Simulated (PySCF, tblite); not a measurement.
Parent: `[CH3:1][CH2:2][n:3]1[n:4][n:5][cH:6][c:7]1[CH3:8]` with C1–C2–N3–N4 -93°, C5H9N3.

Structures optimised with GFN2-xTB, isolated species. One conformer each, not checked by frequencies here.

```csv
coordinate of the parent,value
C1–C2,1.527 Å
C2–N3,1.436 Å
N3–N4,1.331 Å
N4–N5,1.278 Å
N5–C6,1.345 Å
C6–C7,1.380 Å
C7–C8,1.482 Å
N3–C7,1.358 Å
C1–C2–N3,111.4°
C2–N3–N4,120.9°
C2–N3–C7,129.1°
N4–N3–C7,110.0°
N3–N4–N5,108.9°
N4–N5–C6,109.1°
N5–C6–C7,108.4°
C6–C7–C8,132.2°
N3–C7–C6,103.5°
N3–C7–C8,124.3°
```

Task: How does the shared frame change in `[CH3:1][CH2:2][n:3]1[n:4][n:5][c:6]([C:7]([F:8])([F:9])[F:10])[c:11]1[CH3:12]` with C1–C2–N3–N4 91°, C6H8F3N3? Atoms pair as C1 = C1, C2 = C2, N3 = N3, N4 = N4, N5 = N5, C6 = C6, C7 = C11, C8 = C12 (parent first).

Result: 
| parent | relative | value in the relative | change |
| --- | --- | --- | --- |
| C1–C2 | C1–C2 | 1.526 Å | -0.001 |
| C2–N3 | C2–N3 | 1.438 Å | +0.002 |
| N3–N4 | N3–N4 | 1.331 Å | 0.000 |
| N4–N5 | N4–N5 | 1.271 Å | -0.007 |
| N5–C6 | N5–C6 | 1.349 Å | +0.004 |
| C6–C7 | C6–C11 | 1.388 Å | +0.008 |
| C7–C8 | C11–C12 | 1.479 Å | -0.003 |
| N3–C7 | N3–C11 | 1.353 Å | -0.005 |
| C1–C2–N3 | C1–C2–N3 | 111.0° | -0.4 |
| C2–N3–N4 | C2–N3–N4 | 120.6° | -0.3 |
| C2–N3–C7 | C2–N3–C11 | 129.1° | 0.0 |
| N4–N3–C7 | N4–N3–C11 | 110.3° | +0.3 |
| N3–N4–N5 | N3–N4–N5 | 109.4° | +0.5 |
| N4–N5–C6 | N4–N5–C6 | 108.7° | -0.4 |
| N5–C6–C7 | N5–C6–C11 | 108.5° | +0.1 |
| C6–C7–C8 | C6–C11–C12 | 131.6° | -0.6 |
| N3–C7–C6 | N3–C11–C6 | 103.1° | -0.4 |
| N3–C7–C8 | N3–C11–C12 | 125.3° | +1.0 |

Of the parent's bonds, N4–N5 and C6–C7 change most and about equally (-0.007 to +0.008 Å). Bonds of the relative outside the shared frame: C6–C7 1.484, C7–F8 1.352, C7–F9 1.352, C7–F10 1.329 Å. Point group C1 → C1.

All values are computed, not measured.

Cost: one of the runs behind this, the PBE0/pcSseg-1 NMR shielding run (20 atoms in its input), needed 2.4 min of wall time on one thread (processor not recorded).
